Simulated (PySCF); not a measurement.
hydrogen isocyanide (CHN), singlet, at a GFN2-xTB geometry.

Input for PySCF:
```python
from pyscf import gto, scf, dft

mol = gto.Mole()
mol.atom = '''
    C    -0.00000000   -0.00000000   -0.73320915
    N     0.00000000    0.00000000    0.42522810
    H     0.00000000    0.00000000    1.42265821
'''
mol.basis = 'def2-svp'
mol.verbose = 4
mol.build()

mf = dft.RKS(mol)
mf.xc = 'camb3lyp'
mf.kernel()
```

**Question.** What does this run give for the HOMO energy, total energy, dipole moment, nuclear repulsion energy?

**Answer.** 
```json
{
  "HOMO energy": "-10.34 eV",
  "total_energy": "-93.2828 Eh",
  "dipole_moment": "3.17 D",
  "nuclear_repulsion_energy": "24.3723 Eh"
}
```
